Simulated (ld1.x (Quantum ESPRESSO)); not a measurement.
**Scattering properties, PAW potential for titanium**

titanium (Ti), PAW, made with ld1.x (Quantum ESPRESSO) 7.5 (PBE, scalar-relativistic). Core [Ar], reference 3d2 4s1 4p1. Waves: 4s (bound): rcut 2.35, rcutus 2.70 bohr; 4s channel at 0.15 Ry: rcut 2.35, rcutus 2.70 bohr; 4p (bound): rcut 2.80, rcutus 3.55 bohr; 4p channel at 2.25 Ry: rcut 2.80, rcutus 3.55 bohr; 3d (bound): rcut 1.75, rcutus 1.90 bohr; 3d channel at 2.5 Ry: rcut 1.75, rcutus 1.90 bohr. Local part: all-electron potential smoothed inside 3.35 bohr (lloc = -1). Core correction: Bessel-smoothed model core inside 1.90 bohr. Augmentation charge: PSQ, radius 1.35 bohr.

The phase is arctan(r·u′/u) with u = r·R(r), unwrapped; energies in Ry, scanned from -2 to 5 Ry. A pole is an energy at which the radial function vanishes at the test radius. The pseudo phase is shifted by a multiple of π to meet the all-electron one at the reference energy, and phase errors are pseudo minus all-electron; the curves can meet again beyond the range given. Levels narrower than the energy grid can be missing from the lists of poles.

```json
{"channel": "s", "radius (bohr)": "3.87", "reference energy (Ry)": "-0.38", "poles, all-electron": "0.16, 3.60", "poles, pseudo": "0.16, 2.98, 4.37", "unbroken range about the reference energy with phases within 0.05 rad": "below 1.5", "phase error 1 Ry above the reference energy (rad)": "-0.000"}
{"channel": "p", "radius (bohr)": "3.87", "reference energy (Ry)": "-0.15", "poles, all-electron": "0.70, 4.22", "poles, pseudo": "0.70, 4.00", "unbroken range about the reference energy with phases within 0.05 rad": "below 4.5", "phase error 1 Ry above the reference energy (rad)": "-0.001"}
{"channel": "d", "radius (bohr)": "3.87", "reference energy (Ry)": "-0.40", "poles, all-electron": "-0.35, 1.71", "poles, pseudo": "-0.35, 1.72", "unbroken range about the reference energy with phases within 0.05 rad": "below 0.4", "phase error 1 Ry above the reference energy (rad)": "+0.089"}
```

Phases in the d channel:

```tsv
E (Ry)	all-electron	pseudo
-2.00	1.385	1.386
-1.52	1.357	1.357
-1.04	1.306	1.307
-0.56	1.099	1.101
-0.08	-1.907	-1.902
0.40	-2.513	-2.469
0.88	-4.270	-4.241
1.36	-4.617	-4.611
1.84	-4.740	-4.738
2.32	-4.843	-4.843
2.80	-5.038	-5.035
3.28	-6.461	-6.317
3.76	-7.587	-7.548
4.24	-7.745	-7.721
4.72	-7.812	-7.790
```

Run time: the run behind this took 2.3 s of wall time on one thread (processor not recorded).
